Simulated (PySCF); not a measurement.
The aim was a calculation of CH₃, charge +1, singlet, at a GFN2-xTB geometry (a state made from the parent by changing its charge) with PySCF with CCSD/def2-SVP.

Here is a job for PySCF.
```python
from pyscf import gto, scf, cc

mol = gto.Mole()
mol.atom = '''
C     0.00000000    0.00000000    0.00000000
H     0.96917603   -0.52580274    0.00772045
H    -0.93997694   -0.57643180   -0.00018741
'''
mol.basis = 'def2-svp'
mol.charge = 1
mol.verbose = 4
mol.build()

mf = scf.RHF(mol)
mf.kernel()

mycc = cc.CCSD(mf)
mycc.kernel()
print('E(CCSD) = %.10f' % mycc.e_tot)
mf.analyze()
```

What the program printed (banner, timings and long lists left out):

```
Traceback (most recent call last):
  File "input.py", line 12, in <module>
  File "site-packages/pyscf/gto/mole.py", line 2604, in build
  File "site-packages/pyscf/gto/mole.py", line 2392, in nelec
RuntimeError: Electron number 7 and spin 0 are not consistent
Note mol.spin = 2S = Nalpha - Nbeta, not 2S+1
```

**Question.** Find the mistake and give the fix.

**Answer.** The line of atom 2 (H) was lost. The program stops before any SCF cycle: `RuntimeError: Electron number 7 and spin 0 are not consistent`. Mend: put the missing hydrogen line back.
```diff
+    H    -0.02919909    1.10223453   -0.00753304
```
The mended run converges to -39.33471 Eh.
